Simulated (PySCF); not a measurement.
(E)-1-chloro-1-fluoroprop-1-ene (C₃H₄ClF), SMILES C/C=C(\F)Cl.

Geometry optimised at B3LYP-D3(BJ)/def2-SVP.

Two levels are set side by side: TDDFT-PBE/def2-SVPD (PySCF) and TDDFT-ωB97X/def2-SVPD (PySCF). Vertical, same geometry. The lowest singlet is HOMO→LUMO+1 97 % with PBE and HOMO→LUMO+2 49 %, HOMO→LUMO+1 25 %, HOMO→LUMO+6 8 % with the other functional; states are paired by order. Differences are taken from unrounded values.

```
quantity                               TDDFT-ωB97X  TDDFT-PBE  TDDFT-PBE minus TDDFT-ωB97X
-------------------------------------  -----------  ---------  ---------------------------
lowest singlet excitation (eV)                6.69       5.77                        -0.92
lowest triplet excitation (TDA) (eV)          4.28       4.25                        -0.03
first bright state (f over 0.05) (eV)         7.13       6.57                        -0.56
its oscillator strength                       0.46       0.36                        -0.10
```

Functionals without exact exchange tend to place singlet excitations lower, as here. Differences between two approximate levels are no errors against the true value.

Rough cost on one machine, each run with all the roots and properties that it gave: TDDFT-ωB97X against TDDFT-PBE about 8 times.
